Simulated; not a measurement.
(1) Predict a relaxed structure of (CuOtBu)3 ring (C12H27Cu3O3), charge 0, singlet, at PBE-D4/def2-SVP.

Answers

(1) 
```
atom   x (Å)   y (Å)   z (Å)
 Cu1  -0.988  -0.555  -0.910
  O2  -1.523   1.280  -0.976
  C3  -1.285   2.076  -2.148
  C4  -2.111   1.466  -3.288
  C5  -1.753   3.502  -1.826
  C6   0.210   2.067  -2.500
 Cu7  -0.337   1.350   0.523
  O8   0.878   0.752   1.873
  C9   0.578   0.934   3.267
 C10   0.668   2.438   3.558
 C11  -0.832   0.407   3.575
 C12   1.631   0.150   4.062
Cu13   0.515  -0.919   1.015
 O14  -0.251  -2.174  -0.206
 C15   0.571  -3.032  -1.013
 C16  -0.369  -3.827  -1.928
 C17   1.334  -3.962  -0.059
 C18   1.551  -2.192  -1.846
 H19  -1.778   0.421  -3.470
 H20  -3.184   1.440  -3.013
 H21  -2.000   2.037  -4.232
 H22  -1.620   4.184  -2.691
 H23  -2.822   3.498  -1.537
 H24  -1.168   3.904  -0.972
 H25   0.801   2.474  -1.650
 H26   0.432   2.676  -3.400
 H27   0.555   1.029  -2.687
 H28   1.675   2.818   3.296
 H29   0.468   2.665   4.624
 H30  -0.077   2.982   2.939
 H31  -0.897  -0.673   3.324
 H32  -1.584   0.948   2.961
 H33  -1.101   0.532   4.645
 H34   1.482   0.251   5.156
 H35   2.648   0.510   3.807
 H36   1.572  -0.927   3.797
 H37   0.187  -4.528  -2.582
 H38  -0.942  -3.127  -2.572
 H39  -1.094  -4.405  -1.322
 H40   0.621  -4.533   0.568
 H41   1.976  -4.680  -0.608
 H42   1.979  -3.359   0.615
 H43   0.986  -1.507  -2.514
 H44   2.187  -1.572  -1.178
 H45   2.214  -2.821  -2.475
```
 This is one stationary point.

Single mean-field runs in def2-SVP are fitted with def2-universal-jkfit.

The PBE-D4/def2-SVP relaxation behind this (45 atoms in its input) took 25 s on one NVIDIA H100 GPU, with 2 threads of AMD EPYC 7R13. Launch command: `dft run in.yaml --threads 2 --pin off --events-out ev --progress --plain --max-ram 32768MiB --backend cuda --devices 0, --max-vram 18GiB`. The host and GPU were shared, so the time is rough. The program was a development build.
